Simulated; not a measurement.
A run for the program: R-wB97M-V/def2-TZVPP on C4H6S (SMILES C=CSC=C).

Input:
```yaml
crystal:
  periodic: [false, false, false]
  atoms:
    - {symbol: C, position_ang: [-1.60921580, 0.54310359, 0.32958584]}
    - {symbol: C, position_ang: [-1.39642915, -0.19796920, -0.75328558]}
    - {symbol: S, position_ang: [-0.06355891, -1.25548227, -1.18197892]}
    - {symbol: C, position_ang: [1.34527961, -0.81229673, -0.23463780]}
    - {symbol: C, position_ang: [1.65273520, 0.31642228, 0.39666302]}
    - {symbol: H, position_ang: [-2.53479302, 1.09559780, 0.42193523]}
    - {symbol: H, position_ang: [-0.90891687, 0.61045866, 1.14746484]}
    - {symbol: H, position_ang: [-2.14961628, -0.24541657, -1.53280646]}
    - {symbol: H, position_ang: [2.05446394, -1.63324956, -0.25115732]}
    - {symbol: H, position_ang: [0.99925395, 1.17427671, 0.42709625]}
    - {symbol: H, position_ang: [2.61079732, 0.40455528, 0.89146239]}
basis:
  gaussian:
    orbitals: def2-TZVPP
hamiltonian:
  xc: {name: wB97M-V}
scf: {lower_state_search: off}
```

Output:

```
WARN dft: RAYON_NUM_THREADS=6 ignored (pool sized by the plan → 6); use --threads N
Functional definition: wB97M-V
these checks for a lower state are left out or cut short: stability, starts, cluster_reference, orbital_swaps, neighbouring_geometries, increment
integrals: 0.24 GiB planned
1365 factors; their error is unknown
integrals: 0.28 GiB planned
327 factors; integrals over basis functions are off by at most 8.5e-6 eV
mean field: 2.07 GiB planned
mean field evaluation 1: about -15073.2847 eV, gradient 5.0e1 eV
mean field evaluation 2: about -15074.8549 eV, gradient 4.2e1 eV
mean field evaluation 4: about -15078.9408 eV, gradient 2.0e0 eV
mean field evaluation 8: about -15078.9627 eV, gradient 4.9e-2 eV
mean field evaluation 16: about -15078.9548 eV, gradient 1.1e-4 eV
mean field -15078.95481683 eV, -554.1413686359 hartree, gradient 3.0e-6 eV, S^2 0.000000; 0 other end points of the search recorded, 0 dependent functions left out
reference -15078.95486399 eV, -554.1413703688 hartree; 23, 23 occupied and 227, 227 virtual orbitals, 1365 factors
Total energy: -15078.95486399 eV, -554.1413703688 hartree
Checks for a lower state left out: stability, starts, cluster_reference, orbital_swaps, neighbouring_geometries, increment
```

The run converged.

Cost: about 14 core-seconds (a rough figure).
